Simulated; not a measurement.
Results of a calculation; reference values are marked as such.
Q: The radium ion Ra5+ is in [Hg] 6p3. Code: a radial shooting solver on a logarithmic mesh with Libxc functionals. Model: scalar-relativistic Kohn-Sham, r2SCAN, spin-polarised, spherical densities, finite nucleus; meta-GGA in the generalised Kohn-Sham scheme; Fermi nuclear charge, rms radius of each element as measured or else 0.836 A^(1/3) + 0.57 fm. Open shells are filled with parallel spins first. One electron is removed from 5d, 5p, 6s, 6p in turn, with full relaxation. Which removal costs least, and what does each cost?

A: 6p 68.696 eV; 6s 86.181 eV; 5d 129.96 eV; 5p 223.92 eV. The 6p electron leaves first.

Cost: 5 timed runs behind this took 0.2 to 0.22 s of wall time each (median 0.21 s), on one thread (processor not recorded).
